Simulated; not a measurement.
Species: the rutherfordium ion Rf4+. Configuration: [Hg] 5f14 6p5 6f1 (not the ground configuration). All-electron calculation, scalar-relativistic Kohn-Sham, BLYP, spin-polarised, spherical densities, point nucleus; open shells are filled with parallel spins first (spin-orbit coupling, left out, can overturn this in heavy ions). Program: a radial shooting solver on a logarithmic mesh with Libxc functionals.

X-ray form factor f0, the Fourier transform of the density (f0(0) = 100):

sin(theta)/lambda (1/angstrom)  f0 (electrons)
0.05                                    99.048
0.1                                     96.518
0.15                                    93.003
0.2                                     88.900
0.25                                    84.444
0.3                                     79.853
0.4                                     71.044
0.5                                     63.428
0.6                                     57.138
0.8                                     47.648
1                                       40.872
1.25                                    34.593
1.5                                     29.607
2                                       21.767

Time and hardware: the run behind this took 0.45 s on one thread (processor not recorded).
